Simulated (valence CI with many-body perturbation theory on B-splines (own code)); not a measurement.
Level structure of Mt46+

Calculated by configuration interaction combined with many-body perturbation theory (CI+MBPT): three valence electrons over a frozen Dirac-Fock core [Kr] 4d10 4f14, a basis of 11 s, 11 p, 9 d, 7 f, 5 g, 2 h, 1 i functions for each j, with the one-electron correlation potential Σ1 (screened to all orders), the two-electron term Σ2, the three-electron term Σ3, Breit, model QED; selected single and double excitations, second order for the rest (own B-spline code, finite nucleus).

No measured spectrum was set against this ion. As an estimate, large intervals hold to a few tenths of a per cent, small ones and those within an open d or f shell to about a per cent. The list stops below the first excitations out of the core. The start configuration was taken from a lighter ion of the sequence.

Levels 1 to 7 of 7, with energies above the lowest level, (5s^2 5p1/2) J=1/2. "Leading %" is the weight of the configuration and term that name the level; weights of strongly mixed levels are sums over their largest components and can fall short. In the jj column 3d3/2^4 stands for four electrons in 3d with j = 3/2. Lifetimes count E1, E2, E3, M1 and M2 decay at the calculated energies, and are blank where another channel may lead or the interval is too uncertain; long ones can be off by a factor of two.

```csv
No.,Configuration,Term,J,E (cm⁻¹),Leading %,Lifetime,g,Leading jj
1,5s2.5p,2P°,1/2,0,100,,0.659,5s^2 5p1/2 (100 %)
2,5s.5p2,4P,1/2,855660,49,16.3 ps,2.065,5s 5p1/2^2 (100 %)
3,5s2.5p,2P°,3/2,1837300,100,4.59 ns,1.329,5s^2 5p3/2 (100 %)
4,5s.5p2,4P,3/2,2597000,88,22.9 ps,1.628,5s 5p1/2 5p3/2 (100 %)
5,5s.5p2,2D,5/2,2657200,64,37.1 ps,1.338,5s 5p1/2 5p3/2 (99 %)
6,5s.5p2,2D,3/2,2729300,58,429 fs,1.022,5s 5p1/2 5p3/2 (98 %)
7,5s.5p2,2P,1/2,2734500,68,290 fs,1.296,5s 5p1/2 5p3/2 (100 %)
```

The ionisation energy to 5s2 1S_0 of the next ion comes out as 2099 eV. All 7 levels together are meant to be complete up to 2890400 cm⁻¹.

Run time: the run behind this took 83 s of wall time on one thread of Intel Xeon Platinum 8375C (Ice Lake). The host was shared with other jobs, which can slow a run.
